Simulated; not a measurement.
Program: an electronic-structure code.

Input:

```yaml
crystal:
  periodic: [false, false, false]
  atoms:
    - { symbol: Hf, position_ang: [-0.415358, -0.371384, -0.076104] }
    - { symbol: C, position_ang: [1.237749, 1.112224, 0.23052] }
    - { symbol: O, position_ang: [0.009423, -1.229042, -1.762246] }
    - { symbol: H, position_ang: [0.123052, -1.722412, -2.574339] }
    - { symbol: O, position_ang: [-2.031443, 0.699013, -0.123944] }
    - { symbol: O, position_ang: [-0.301614, -1.55361, 1.456425] }
    - { symbol: H, position_ang: [1.276335, 1.85062, -0.591279] }
    - { symbol: H, position_ang: [1.111269, 1.674874, 1.173589] }
    - { symbol: H, position_ang: [2.224182, 0.615003, 0.27297] }
    - { symbol: H, position_ang: [-2.889483, 1.120301, -0.170556] }
    - { symbol: H, position_ang: [-0.344012, -2.195388, 2.165066] }
basis:
  gaussian: { orbitals: def2-SVP }
hamiltonian:
  xc: b3lyp
neb:
  order_check: false
  images: 8
  f_tol: 0.05
  max_iterations: 8
  climbing: false
  final_atoms:
    - { symbol: Hf, position: [-1.93104189, -1.60003531, -0.16438748] }
    - { symbol: C, position: [2.27999671, 1.39741062, -0.49744908] }
    - { symbol: O, position: [-0.42289792, -0.90429092, -0.81461088] }
    - { symbol: H, position: [1.47234921, 0.66676281, -0.65720115] }
    - { symbol: O, position: [-3.31181673, -0.20264393, -0.05603188] }
    - { symbol: O, position: [-1.56632735, -2.47426416, 1.56012197] }
    - { symbol: H, position: [2.27616321, 2.1423651, -1.30742286] }
    - { symbol: H, position: [2.13318262, 1.910846, 0.46523729] }
    - { symbol: H, position: [3.25246757, 0.88234183, -0.48739102] }
    - { symbol: H, position: [-3.36422516, 0.74820863, -0.19954654] }
    - { symbol: H, position: [-0.81775026, -2.56650167, 2.15878363] }
  initial_path: idpp
```

Run as:

```bash
$ dft run input.yaml --threads 2 --pin off --max-ram 3072MiB --backend cpu --events-out ev --progress --plain --runs-dir out
```

Task: What happens when this is run?

Result: The program refused the input.

```
Error: 11 input errors — fix all and re-run
  1. invalid value for `neb.final_atoms`: atom 0 takes position alone, and under basis.gaussian position_ang alone
  2. invalid value for `neb.final_atoms`: atom 1 takes position alone, and under basis.gaussian position_ang alone
  3. invalid value for `neb.final_atoms`: atom 2 takes position alone, and under basis.gaussian position_ang alone
  4. invalid value for `neb.final_atoms`: atom 3 takes position alone, and under basis.gaussian position_ang alone
  5. invalid value for `neb.final_atoms`: atom 4 takes position alone, and under basis.gaussian position_ang alone
  6. invalid value for `neb.final_atoms`: atom 5 takes position alone, and under basis.gaussian position_ang alone
  7. invalid value for `neb.final_atoms`: atom 6 takes position alone, and under basis.gaussian position_ang alone
  8. invalid value for `neb.final_atoms`: atom 7 takes position alone, and under basis.gaussian position_ang alone
  9. invalid value for `neb.final_atoms`: atom 8 takes position alone, and under basis.gaussian position_ang alone
 10. invalid value for `neb.final_atoms`: atom 9 takes position alone, and under basis.gaussian position_ang alone
 11. invalid value for `neb.final_atoms`: atom 10 takes position alone, and under basis.gaussian position_ang alone
```

Time and hardware: the B3LYP/def2-SVP path search behind this (11 atoms in its input) lasted 0.02 s of wall time on 2 threads of AMD EPYC 9B45 (Zen 5). The host was shared with other jobs. The program was a development build.
